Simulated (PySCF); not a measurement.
**Structure revision by computed shifts**

A compound C8H14OSi gives the data below (simulated from a calculation) and was assigned the structure `CC(C)(C)c1coc([SiH3])c1`.

¹³C{¹H} NMR (computed): δ 179.9 (C), 154.1 (CH), 127.6 (CH), 116.7 (CH), 60.0 (CH3), 40.0 (CH), 20.2 (CH2), 19.2 (CH3).

¹H NMR (600 MHz, computed): δ 6.23 (d, 1H), 5.64 (m, 1H), 4.80 (m, 1H), 4.74 (m, 1H), 4.24 (m, 1H), 3.81 (s, 3H), 3.53 (m, 1H), 2.15 (m, 1H), 1.68 (m, 1H), 1.20 (d, 3H).

All values are calculated (PySCF): GFN2-xTB geometry, GIAO PBE0/pcSseg-1 shieldings. Relativity neglected, no solvent model, one computed conformer, fast rotation and ring inversion assumed for equivalent nuclei.

Shifts are taken against calculated references (same method and geometry level): TMS for ¹H, ¹³C.

**Question.** Compare with the shifts computed for the proposed structure, pairing carbons in order of shift.

**Answer.** Atom-mapped SMILES (the numbers label the heavy atoms): `[CH3:1][C:2]([CH3:3])([CH3:4])[c:5]1[cH:6][o:7][c:8]([SiH3:9])[cH:10]1` (H(Xn): hydrogen on atom n).

| atom | computed for proposal | given list | difference |
| --- | --- | --- | --- |
| C8 | 153.8 | 179.9 | -26.1 |
| C6 | 148.3 | 154.1 | -5.8 |
| C5 | 143.9 | 127.6 | +16.3 |
| C10 | 130.3 | 116.7 | +13.6 |
| C1 | 32.7 | 60.0 | -27.3 |
| C3 | 32.7 | 40.0 | -7.3 |
| C4 | 32.7 | 20.2 | +12.5 |
| C2 | 32.0 | 19.2 | +12.8 |

The rms difference is 16.9 ppm and the largest -27.3 ppm at C1 (methyl carbon). The proposal also would give 6 carbon signals, not 8. The carbon types in order of shift don't match either: C, CH, C, CH, CH3, CH3, CH3, C for the proposal against C, CH, CH, CH, CH3, CH, CH2, CH3 in the data. The proposal doesn't fit.

**Question.** Which isomer fits?

**Answer.** SMILES CO/C=C\[C@H](C)C1=C[SiH2]C1.

Carbon types of the structure: 1 × C, 4 × CH, 1 × CH2, 2 × CH3, leaving 2 H on heteroatoms. δC 179.9: fully substituted alkene carbon. δC 154.1: alkene carbon bearing oxygen; an sp2 carbon further deshielded by the attached heteroatom. δC 127.6: alkene CH; the olefinic region. δC 60.0: methyl carbon bonded to O; pulled downfield by the heteroatom.

Other isomers checked: CC#C[SiH2]OC/C=C/CC (rms 20.2 ppm); C=C(C)[C@@H]1C[SiH2][C@@H]1C(C)=O (rms 28.7 ppm).

The shifts were computed for this structure.

Shifts are as computed. Against solution values, carbons near 30 ppm lie about +3 ppm off and those near 130 ppm about +5 ppm. Of 1211 compounds with measured shifts, 218 miss one by over three times the rms of a fit or turn the order of signals round; such compounds aren't used in these exercises. No couplings were computed; multiplicities are counted from neighbouring protons, with m where these are inequivalent, close in shift, in a saturated or five-membered ring or joined by F or P, and br s for small geminal =CH2 splittings.

Run times: 4 timed runs behind this (PBE0/pcSseg-1 NMR shielding; inputs of 24 atoms) needed 2.1 to 3.2 min of wall time each, on one thread of Arm Neoverse N1 or Intel Xeon at 2.5 GHz. The hosts were shared, so the times are rough.
